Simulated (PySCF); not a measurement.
Nuclear quadrupole coupling in MoSeBr4

Compound: MoSeBr4 (singlet state).
Geometry (PBE0-D3(BJ)/def2-SVP, Å), atoms numbered from 1 in this order:
```
atom  x, y, z in Å
Mo1    0.0106   -0.0158    0.0271
Se2   -0.0046   -0.0227    2.2211
Br3    2.3870   -0.0167   -0.5578
Br4    0.0160    2.3538   -0.5775
Br5   -2.3570   -0.0124   -0.5900
Br6    0.0111   -2.3822   -0.5921
```

Field gradients from the PBE0/pcSseg-1 (def2-TZVP on Mo) density (PySCF, non-relativistic but for the core potentials past Kr), principal values in atomic units, ordered |Vxx| ≤ |Vyy| ≤ |Vzz|:

```json
{"atom": "Br3", "Vxx": "-1.6196", "Vyy": "-1.7615", "Vzz": "3.3811"}
{"atom": "Br4", "Vxx": "-1.6042", "Vyy": "-1.7819", "Vzz": "3.3861"}
{"atom": "Br5", "Vxx": "-1.6141", "Vyy": "-1.7719", "Vzz": "3.3860"}
{"atom": "Br6", "Vxx": "-1.6036", "Vyy": "-1.7890", "Vzz": "3.3926"}
```

Problem. Find the asymmetry η = (Vxx − Vyy)/Vzz and the couplings χ = eQV/h (234.96 MHz × Q in barn × V in au), with Q(79Br) = 0.313 b.

Solution. 
```
atom           environment  nucleus     η  χzz (MHz)  χxx (MHz)  χyy (MHz)
 Br3  bromine bonded to Mo     79Br  0.04      248.7     -119.1     -129.6
 Br4  bromine bonded to Mo     79Br  0.05      249.0     -118.0     -131.1
 Br5  bromine bonded to Mo     79Br  0.05      249.0     -118.7     -130.3
 Br6  bromine bonded to Mo     79Br  0.05      249.5     -117.9     -131.6
```

The gradient is axial or nearly so (η below 0.05) at Br3. 

Problem. What is Vzz at Br3 in SI units (1 au = 9.71736 × 10²¹ V/m²)?

Solution. 3.3811 au = 32.856 × 10²¹ V/m².

Problem. And the gradient at the other heavy atoms, for which no coupling is worked out here?

Solution. 
| atom | environment | Vzz (au) | η |
| --- | --- | --- | --- |
| Se2 | selenium bonded to Mo | -0.968 | 0.02 |

Isolated species at its PBE0-D3(BJ)/def2-SVP geometry, gas phase. Atoms past krypton carry effective core potentials; spin–orbit coupling is left out. The calculation is non-relativistic apart from the core potentials, for selenium and bromine too. A larger basis could move these couplings by a tenth or more.

Cost: the PBE0/pcSseg-1 Mo:def2-TZVP NMR shielding run behind this (6 atoms in its input) took 1.8 min of wall time on one thread of Arm Neoverse V1, with a peak memory of 1.5 GiB. The host was shared, so the time is rough.
